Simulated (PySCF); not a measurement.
PySCF input:

```python
from pyscf import gto, scf, dft

mol = gto.M(
    atom='''
    Sn   -0.03671029    0.03918510   -0.01708420
    H     0.48868748   -1.34950674   -1.04798386
    H    -0.31208782   -1.02448347    1.41819917
    H     1.65891466    0.41473540    0.48399458
    ''',
    basis='def2-tzvpd',
    ecp='def2-tzvp',
    charge=-1,
    spin=0,
    verbose=4,
)

mf = dft.RKS(mol, xc='bp86').density_fit(auxbasis='def2-universal-jkfit')
mf.grids.level = 3
mf.conv_tol = 1e-9
mf.max_cycle = 100
mf.max_memory = 1500
mf.kernel()
if not mf.converged:
    mf = mf.newton()
    mf.kernel(mf.make_rdm1())
mf.analyze()
```

Task: Predict the final energy.

Result: -216.23741 Eh (BP86/def2-TZVPD).
